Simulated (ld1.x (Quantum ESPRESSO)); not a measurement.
iodine (I): what ld1.x (Quantum ESPRESSO) 7.5 does with a changed input

Command:

```bash
ld1.x < I.in > I.out
```

Input:

```
&input
   title='I', zed=53., rel=1, dft='WC', iswitch=3,
   config='[Kr] 4d10 5s2 5p5',
   nld=3, rlderiv=1.30, eminld=-15.0, emaxld=5.0, deld=0.04
 /
 &inputp
   pseudotype=2, tm=.true., lloc=2,
   nlcc=.true.,
   file_pseudopw='I.UPF', file_wfcaegen='ae.wfc', file_wfcncgen='nc.wfc', file_beta='beta', file_chi='chi'
 /
3
4S  1  0   2.00   0.00  1.05  1.05  0.0
4P  2  1   6.00   0.30  1.15  1.15  0.0
4D  3  2  10.00   0.00  1.20  1.20  0.0
 &test
   configts(1)='4s2 4p6 4d10 5s2 5p5'
 /
```

Output:

```
Program LD1 v.7.5

 %%%%%%%%%%%%%%%%%%%%%%%%%%%%%%%%%%%%%%%%%%%%%%%%%%%%%%%%%%%%%%%%%%%%%%%%%%%%%%
     Error in routine ld1_readin (1):
     unbound states must be empty
 %%%%%%%%%%%%%%%%%%%%%%%%%%%%%%%%%%%%%%%%%%%%%%%%%%%%%%%%%%%%%%%%%%%%%%%%%%%%%%

     stopping ...
```

Task: This input was made by a single change from one that runs to its end. What was changed?

Result: The change: an energy typed for the occupied state 4P. The program refuses the input: "ld1_readin: unbound states must be empty".
